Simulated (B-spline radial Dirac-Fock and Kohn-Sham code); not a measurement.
The N7-O45O45 Auger spectrum of Md⁷⁺

System: mendelevium as Md⁷⁺ in the configuration 1s2 2s2 2p6 3s2 3p6 3d10 4s2 4p6 4d10 4f14 5s2 5p6 5d10 5f8 6s2 6p6.

Level of theory: Dirac-Fock ΔSCF + Breit + QED; a B-spline atomic structure program. The two-hole levels come from diagonalising the Coulomb interaction among the jj configurations; intensities are independent-particle Coulomb rates. Kinetic energies are from the vacuum level. The model has no electron correlation. Open outer shells are spectators and are not coupled to the holes.

| kinetic energy (eV) | J | leading jj holes (weight) | leading LS term (weight) |
| --- | --- | --- | --- |
| 135.9 | 0 | O4O4 (0.98) | ¹S0 (0.53) |
| 142.2 | 2 | O4O4 (0.99) | ³F2 (0.58) |
| 155.4 | 4 | O4O5 (0.99) | ¹G4 (0.87) |
| 156.0 | 1 | O4O5 (1.00) | ³P1 (1.00) |
| 157.0 | 2 | O4O5 (0.99) | ³P2 (0.51) |
| 159.4 | 3 | O4O5 (1.00) | ³F3 (1.00) |
| 167.6 | 0 | O5O5 (0.98) | ³P0 (0.53) |
| 172.5 | 2 | O5O5 (1.00) | ¹D2 (0.49) |
| 174.7 | 4 | O5O5 (0.99) | ³F4 (0.87) |

The intensity is shared as follows: 155.4 eV 49.7 %, 174.7 eV 22.6 %, 172.5 eV 9.6 %, 159.4 eV 7.2 %, 157.0 eV 5.1 %, 142.2 eV 3.0 %, 135.9 eV 2.4 %, 167.6 eV 0.2 %, 156.0 eV 0.2 %.

The strongest line, by its leading LS label ¹G4, lies at 155.4 eV. The mean weight of the leading component is 0.99 in jj and 0.71 in LS coupling, so jj labels describe these levels better.

Run: 90 s of CPU time on 1 thread of Neoverse-N1 (shared host), peak memory 0.62 GiB.

Values without a named source are computed, but for edge energies of neutral atoms, which are taken from tables.
